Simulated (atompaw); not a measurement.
## Lr: PAW (atompaw) pseudisation with PBE, scalar-relativistic reference atom.

Input for atompaw 4.2.0.5:

```
Lr 103
GGA-PBE scalarrelativistic loggrid 2001 logderivrange -4 5 226
7 7 6 5 0 0
7 1 1
6 2 0
0 0 0
c
c
c
c
c
c
v
c
c
c
c
v
v
c
c
c
v
c
v
3
3.00 2.60 2.70 1.90
y
3.65
n
n
y
3.65
n
y
0.1
n
custom rrkj gramschmidtortho besselshape
bessel
3.00
3.00
2.30
2.85
3.00
3.00
1.35
1.35
PWSCFOUT
UPFDX 0.0125d0 UPFXMIN -7.d0 UPFZMESH 103.d0
END
```

Command:

```bash
atompaw < Lr.input > Lr.log
```

Resulting log (summary file):

```
Completed calculations for Lr (AE)

 Exchange-correlation type: GGA, Perdew-Burke-Ernzerhof

 Radial integration grid is logarithmic
 r0 =   6.7864219E-05 h =   6.9900146E-03   n =      2001 rmax =   8.0000000E+01

 Scalar relativistic calculation

 AEatom converged in  32 iterations
   nz     = 103.00
   delta  =       6.815130766269E-15

 All Electron Orbital energies:
  n  l      occupancy      energy
  1  0      2.0000000E+00 -1.1344778E+04
  2  0      2.0000000E+00 -2.2198470E+03
  3  0      2.0000000E+00 -5.7989474E+02
  4  0      2.0000000E+00 -1.5718030E+02
  5  0      2.0000000E+00 -3.6917118E+01
  6  0      2.0000000E+00 -5.4163363E+00
  7  0      2.0000000E+00 -4.8320634E-01
  2  1      6.0000000E+00 -1.7514203E+03
  3  1      6.0000000E+00 -4.5329525E+02
  4  1      6.0000000E+00 -1.1612283E+02
  5  1      6.0000000E+00 -2.3658167E+01
  6  1      6.0000000E+00 -2.3776830E+00
  7  1      1.0000000E+00 -1.3942030E-01
  3  2      1.0000000E+01 -3.6376257E+02
  4  2      1.0000000E+01 -8.1994403E+01
  5  2      1.0000000E+01 -1.1804027E+01
  6  2      0.0000000E+00 -2.1697682E-01
  4  3      1.4000000E+01 -4.8155611E+01
  5  3      1.4000000E+01 -1.0528817E+00

 Total energy
   Total                    :   -75098.43117702640302

 ---
 Completed calculations for Lr (SC)

 Exchange-correlation type: GGA, Perdew-Burke-Ernzerhof

 Radial integration grid is logarithmic
 r0 =   6.7864219E-05 h =   6.9900146E-03   n =      2001 rmax =   8.0000000E+01

 Scalar relativistic calculation

 SCatom converged in   4 iterations
   nz     = 103.00
   delta  =       9.329938794618E-14

 Valence Electron Orbital energies:
  n  l      occupancy      energy
   7  0      2.0000000E+00 -4.8320633E-01
   6  1      6.0000000E+00 -2.3776830E+00
   7  1      1.0000000E+00 -1.3942030E-01
   6  2      0.0000000E+00 -2.1697682E-01
   5  3      1.4000000E+01 -1.0528817E+00

 Total energy
   Total                    :   -75098.43117701451411
   Valence                  :    -1488.15299581118916

 PAW parameters:
       lmax =            3
         rc =    3.0152662950901190
        irc =         1532
   rc_shape =    2.6035978721086552
    rc_vloc =    2.7151180778099073
    rc_core =    1.9009124265519366
   Vloc: truncated form - Vps(r)=A.sin(qr)/r for r<rc
   Projector type: RRKJ pseudization + Gram-Schmidt ortho.
   Bessel compensation charge shape zeroed at   2.6036E+00

 Number of basis functions     8
 No.   n  nodes  l      Energy         Cp coeff         Occ
  1    7    6    0   -0.4832063E+00  0.1000000E+01  0.2000000E+01
  2  999    7    0    0.3650000E+01  0.8355060E-01  0.0000000E+00
  3    6    4    1   -0.2377683E+01  0.1000000E+01  0.6000000E+01
  4    7    5    1   -0.1394203E+00  0.1129853E+01  0.1000000E+01
  5    6    3    2   -0.2169768E+00  0.1000000E+01  0.0000000E+00
  6  999    4    2    0.3650000E+01  0.6120760E+00  0.0000000E+00
  7    5    1    3   -0.1052882E+01  0.1000000E+01  0.1400000E+02
  8  999    2    3    0.1000000E+00  0.1064735E+00  0.0000000E+00

 Eigenvalues of overlap operator (in the basis of projectors):
    1        6.65092515E-01
    2        8.45853041E-01
    3        1.08224879E+00
    4        1.67568213E+00
    5        1.15212088E+01
    6        1.29603569E+01
    7        2.20452740E+02
    8        1.28342807E+04

 Orbital leakage outside PAW augmentation regions
   orb  is_core?  %out_of_sphere
   1 0    T           0.00
   2 0    T           0.00
   3 0    T          -0.00
   4 0    T           0.00
   5 0    T           0.00
   6 0    T           0.04
   7 0    F          56.16
   2 1    T           0.00
   3 1    T           0.00
   4 1    T           0.00
   5 1    T           0.00
   6 1    F           1.10
   7 1    F          90.61
   3 2    T           0.00
   4 2    T          -0.00
   5 2    T           0.00
   6 2    F          37.62
   4 3    T           0.00
   5 3    F           0.31

 Summary of PAW energies
   Total valence energy     :  -1488.15163608907687
   Smooth energy            :    172.54240979325755
   One center               :  -1660.69404588233442
   Smooth kinetic           :    145.79149982191552
   Vloc energy              :     42.90499464217116
   Smooth exch-corr         :    -24.21762300778407
   One-center xc            :  -1141.13704696568402
```

The run took about 8.1 s on one core of a shared server CPU.
